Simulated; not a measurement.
Ta2+, configuration [Xe] 4f14 5d3. Calculated with a radial shooting solver on a logarithmic mesh with Libxc functionals: scalar-relativistic Kohn-Sham, PW91, spin-unpolarised, spherical densities, finite nucleus; Fermi nuclear charge, rms radius 5.3507 fm.

Radial electron density D(r) = 4 pi r^2 rho(r):

r (bohr)  D(r) (e/bohr)
0.002983          34.42
0.003445          41.03
0.003979          48.40
0.004595          56.41
0.00535           65.32
0.006178          73.84
0.007135          81.98
0.00824           89.19
0.009593          95.13
0.01108           98.61
0.01279           99.65
0.01478           98.30
0.0172            94.93
0.01987           91.16
0.02294           88.56
0.0265            88.98
0.03085           94.17
0.03562           103.7
0.04114           115.8
0.04751           127.1
0.05531           133.6
0.06388           131.8
0.07378           122.6
0.0852            110.9
0.09919           103.1
0.1146            104.8
0.1323            113.6
0.1528            121.4
0.1779            118.3
0.2054            101.9
0.2372            79.85
0.274             64.25
0.3189            62.07
0.3683            68.92
0.4254            73.49
0.4913            68.55
0.5719            54.41
0.6605            39.25
0.7628            27.68
0.881             20.77
1.026             16.55
1.184             13.34
1.368             10.05
1.58              6.902
1.839             4.213
2.124             2.460
2.453             1.373
2.833            0.7358
3.298            0.3568
3.809            0.1628
4.399           0.06516
5.08            0.02159
5.914          0.004925
6.83          0.0008799

D(r) has 4 maxima, at r = 0.0127, 0.0576, 0.160, 0.429 bohr, and minima at 0.0243, 0.104, 0.302 bohr, inside which lie 1.90, 11.10, 29.82 electrons.

The run behind this took 0.15 s of wall time on one thread (processor not recorded).
